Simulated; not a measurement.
System: CH$_{3}$FSn, charge 0, singlet. CH3FSn (SMILES [F][Sn][CH3]).
B3LYP-D3(BJ)/def2-TZVP minimum from the program:
```
C
H 1 1.0909
H 1 1.0932 2 109.37
H 1 1.0932 2 109.37 3 117.50
Sn 1 2.1974 2 112.88 3 -121.25
F 5 1.9682 1 93.01 2 180.00
```

Total energies in def2-SVP, 18 correlated electrons, 11 frozen orbitals. Radicals and triplets start from unrestricted determinants; spin-orbit coupling is neglected. Cores are frozen in correlated methods (noble-gas shells, and filled d and f shells in the p block). Past Kr the def2 sets carry scalar-relativistic core potentials. Spin-orbit terms, left out, reach several kcal/mol for Br and I, and more for heavier atoms.

```tsv
method	program	energy (Eh)	minus CCSDT(Q) (mEh)
HF	unnamed code	-352.31007	441.33
MP2	unnamed code	-352.71200	39.41
CCSD	unnamed code	-352.73980	11.60
CCSD(T)	unnamed code	-352.74957	1.84
CCSDT(Q)	unnamed code	-352.75140	0.00
```

Rough core times of the program's runs on a shared machine: CCSD(T) under 20 s, CCSDT(Q) 2 min.
